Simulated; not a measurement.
Calculated with an electronic-structure code (gas phase, PBE0-D4/def2-TZVP geometries, no zero-point term in ΔE). CBS: MP2 limit from def2 TZ/QZ plus the TZ coupled-cluster correction, frozen cores. This one scheme is used for every species. Functionals use def2-TZVPP. B3LYP here is the variant with VWN-RPA as its local correlation; programs differ in this. One conformer a species, not always the lowest.

Reaction (ligand exchange at the Si–O bond): `O[Si](O)(O)O[SiH2]F` + `N=C(N)S` → `N=C(S)N[SiH2]F` + orthosilicic acid

| level | ΔE (kJ/mol) | difference from CCSD(T)/CBS |
| --- | --- | --- |
| PBE-D4 | 52.0 | -5.3 |
| r2SCAN-D4 | 58.3 | 1.0 |
| PBE0-D4 | 55.4 | -1.9 |
| B3LYP-D4 | 60.7 | 3.4 |
| ωB97X-V | 58.5 | 1.2 |
| ωB97M-V | 57.5 | 0.2 |
| B2PLYP | 60.5 | 3.2 |
| PBE | 53.2 | -4.1 |
| r2SCAN | 58.5 | 1.2 |
| PBE0 | 56.3 | -1.0 |
| B3LYP | 62.8 | 5.5 |
| HF/def2-TZVPP | 74.2 | 16.9 |
| MP2/def2-TZVPP | 54.9 | -2.4 |
| SCS-MP2/def2-TZVPP | 58.6 | 1.3 |
| CCSD/def2-TZVPP | 59.7 | 2.4 |
| CCSD(T)/def2-TZVPP | 56.9 | -0.4 |
| HF/def2-QZVPP | 75.9 | 18.6 |
| MP2/def2-QZVPP | 55.7 | -1.6 |
| SCS-MP2/def2-QZVPP | 59.4 | 2.1 |
| HF/CBS(def2) | 76.2 | 18.9 |
| MP2/CBS(def2) | 55.3 | -2.0 |
| CCSD/CBS(def2) | 60.1 | 2.8 |
| CCSD(T)/CBS | 57.3 | 0 |

Largest T1 diagnostic among the species: 0.014.

In def2-TZVPP, CCSD(T) changes the Hartree–Fock value by −17.3 kJ/mol (the triples alone add −2.8 kJ/mol) and MP2 changes it by −19.3 kJ/mol. From PBE to PBE0 (25 % exact exchange), in def2-TZVPP and without D4, ΔE moves by +3.1 kJ/mol.

CCSD(T)/CBS has its own doubt, a few kJ/mol and more with outer-core shells, so smaller differences from it don't rank the levels.

Wall times of runs on species here (8 to 12 atoms): PBE-D4/def2-TZVPP single point (4 runs), 0.75 to 14 s each on 2 to 4 threads, plus one NVIDIA H100 GPU for one of the runs; PBE0-D4/def2-TZVP vibrational analysis (2 runs), 29 s to 4.1 min each on 2 to 4 threads. They ran on Arm Neoverse V2 or Intel Xeon 6975P-C (where recorded). Some hosts and some GPUs were shared, so the times are rough. The program was a development build.
